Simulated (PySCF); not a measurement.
Screening by computed properties: pick the candidate that meets the target.

Species are written as SMILES; each is one conformer at its optimised geometry, gas phase, non-relativistic unless stated. Electronic properties by PySCF.

Dipoles, sizes and rotational constants follow the conformer. The torsions of the flexible species, by atom-mapped SMILES:
- `[CH2:1]=[N:2][SiH2:3][c:4]1[s:5][n:6][cH:7][c:8]1[NH2:9]`: C1–N2–Si3–C4 130°, N2–Si3–C4–S5 -177°, H–N9–C8–C7 -30°, H–N9–C8–C7 -165°
- `[CH:1]#[C:2][P:3]([CH3:4])[C:5]([F:6])([F:7])[C:8]([F:9])([F:10])[F:11]`: C2–P3–C5–F6 -46°, P3–C5–C8–F9 -70°
- `[CH2:1]=[CH:2][C:3](=[CH2:4])[C:5](=[CH2:6])[CH:7]([Cl:8])[Cl:9]`: C1–C2–C3–C4 170°, C2–C3–C5–C6 118°, C3–C5–C7–Cl8 138°

Task: Wanted: dipole moment between 1.6 D and 2.4 D (PBE0/pcSseg-1) and HOMO energy below -6.1 eV (PBE0/pcSseg-1), at GFN2-xTB geometries. Which candidate meets both?
A. `C=N[SiH2]C1=C(N)C=NS1`
B. `C=CC(=C)C(=C)C(Cl)Cl`
C. `C#C/C(C)=C1/CCC1=C`
D. `C(F)(F)(C(F)(F)F)P(C#C)C`

Result: B. Computed values:
```
                 species  dipole moment  HOMO energy
      C#C/C(C)=C1/CCC1=C         0.86 D     -6.18 eV
    C=CC(=C)C(=C)C(Cl)Cl         2.27 D     -7.15 eV
C(F)(F)(C(F)(F)F)P(C#C)C         2.44 D     -7.64 eV
   C=N[SiH2]C1=C(N)C=NS1         4.28 D     -6.06 eV
```

Cost: 4 timed runs behind this (PBE0/pcSseg-1 NMR shielding; inputs of 15 to 19 atoms) took 29 to 95 s of wall time each, on one thread of Intel Xeon at 2.7 GHz (where recorded). Some hosts were shared, so the times are rough.
